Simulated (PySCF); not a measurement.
HAlF$_{2}$S, singlet, geometry from GFN2-xTB (such geometries of metal compounds can be far from the true shape).

The PySCF input:
```python
from pyscf import gto, scf, dft, solvent

mol = gto.Mole()
mol.atom = '''
    Al   -0.325921    0.268922   -0.159551
    F    -1.821910   -0.093130   -0.731700
    F     0.111525    1.857530   -0.141037
    S     1.102871   -1.196355    0.568634
    H     1.984510   -0.233909    0.830653
'''
mol.basis = '6-31g'
mol.charge = 0
mol.spin = 0
mol.verbose = 4
mol.build()

mf = dft.RKS(mol)
mf.xc = 'pbe0'
mf = mf.PCM()
mf.with_solvent.method = 'COSMO'
mf.with_solvent.eps = 32.613
mf.kernel()
```

Question: Estimate the HOMO energy that PBE0/6-31G, COSMO(methanol) in PySCF returns for this input.

Answer: -8.08 eV

Question: Predict the HOMO-LUMO gap from PBE0/6-31G, COSMO(methanol).

Answer: 7.13 eV

Question: What total energy does PBE0/6-31G, COSMO(methanol) give?

Answer: -840.5294 Eh

Question: Give the dipole moment at the level PBE0/6-31G, COSMO(methanol).

Answer: 1.66 D

Question: What Mulliken (on the basis functions themselves) charges in atom order does PBE0/6-31G, COSMO(methanol) give?

Answer: Al1 1.36, F2 -0.55, F3 -0.55, S4 -0.41, H5 0.14
